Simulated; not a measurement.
Reaction (redistribution): `BC[SiH2]SC` + `BO` → `BC[SiH3]` + `CSBO`

Program: an electronic-structure code. Geometries: PBE0-D4/def2-TZVP. ΔE: electronic, gas phase. CCSD(T)/CBS adds triple-zeta CCSD(T) − MP2 to the extrapolated MP2 energy (def2 sets, frozen cores). This one scheme is used for every species. One conformer a species, not always the lowest. Close contacts that the SMILES don't draw, and that count in the energies: S···B 2.10 Å in `BC[SiH2]SC`.

| species | CCSD(T)/CBS(def2) energy (Eh) |
| --- | --- |
| `BC[SiH2]SC` | -793.18704 |
| `BO` | -101.80414 |
| `BC[SiH3]` | -356.11784 |
| `CSBO` | -538.87828 |

Problem. Work out ΔE.

Solution. ΔE = (-356.11784) + (-538.87828) − (-793.18704) − (-101.80414) = -0.00494 Eh = -13.0 kJ/mol.

Largest T1 diagnostic among the species: 0.014.

The D4 term adds +14.3 kJ/mol with B3LYP and +7.7 kJ/mol with PBE0; it sums over pairs of atoms, weighted by their polarisabilities, and B3LYP, whose exchange is more repulsive, gets the larger term. At CCSD(T), def2-SVP lies −16.3 kJ/mol from the extrapolated value and def2-TZVPP −3.8 kJ/mol.

B3LYP here is the variant with VWN-RPA as its local correlation; programs differ in this.

Wall times of runs on species here (5 to 14 atoms): CCSD(T)/def2-SVP single point (4 runs), 0.3 to 6.5 s each; PBE0-D4/def2-TZVP vibrational analysis (4 runs), 13 s to 3.3 min each. They ran on 2 to 4 threads of various Arm Neoverse and Intel Xeon processors (where recorded). Some hosts were shared with other jobs. The program was a development build.
